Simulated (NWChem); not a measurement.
```
                SMILES    formula       geometry optimised at
-  -------------------  ---------  --------------------------
A             P[SiH2]O     SiPH5O  B3LYP/6-31G* (spherical d)
B          O1C=NB(C1)F   C2H3BFNO               PBE0/def2-SVP
C  [SiH3][O][GeH2][Cl]  GeSiH5OCl               PBE0/def2-SVP
D   [SiH](C[SiH3])(F)F   CH6F2Si2         PBE-D3(BJ)/def2-SVP
```

### Question
Rank by vertical ionisation energy (ΔSCF), lowest first, as NWChem gives it at M06-2X/6-31G*. Flexible species stand in one conformer each, which need not be the lowest.

### Answer
A (9.64 eV), B (10.49 eV), C (10.95 eV), D (11.28 eV)
